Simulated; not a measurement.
Stepwise reaction of `[OH][Ga]([OH])[SH]` with methanol, as a gas-phase model of exchange steps in deposition or etching. ΔE in kJ/mol.

Gas-phase electronic energies from the program, PBE0-D4/def2-TZVP geometries. CBS: MP2 limit from def2 TZ/QZ plus the TZ coupled-cluster correction, frozen cores. This one scheme is used for every species. Functionals use def2-TZVPP. B3LYP here is the variant with VWN-RPA as its local correlation; programs differ in this. For Ga outer-core shells are correlated without core-valence functions, which leaves a few kJ/mol of doubt a bond. Scalar relativity is left out up to krypton. One conformer a species, not always the lowest.

```json
{"step": "1", "reaction": "`[OH][Ga]([OH])[SH]` + CH₃OH → `C[O][Ga]([OH])[SH]` + H₂O", "PBE-D4": "3.0", "B3LYP-D4": "1.8", "ωB97M-V": "4.3", "CCSD(T)/CBS": "0.4"}
{"step": "2", "reaction": "`C[O][Ga]([OH])[SH]` + CH₃OH → `C[O][Ga]([SH])[O]C` + H₂O", "PBE-D4": "4.6", "B3LYP-D4": "3.1", "ωB97M-V": "5.5", "CCSD(T)/CBS": "1.6"}
```

Q: By hand: ΔE of the 2 steps together at CCSD(T)/CBS.

A: (0.4) + (1.6) = 2.0 kJ/mol, or 1.0 kJ/mol a step.

In ΔE the steps differ by no more than 1.2 kJ/mol. PBE-D4 differs from CCSD(T)/CBS by 2.6 to 3.0 kJ/mol a step. Isolated molecules leave out the surface, adducts and barriers. Largest T1 diagnostic: 0.014.

Wall-clock times of runs on species here (3 to 6 atoms): B97M-V/def2-TZVPP single point (2 runs), 0.55 to 4.3 s each; PBE0-D4/def2-TZVP vibrational analysis (2 runs), 0.8 to 29 s each. They ran on 2 threads (processor not recorded). The program was a development build.
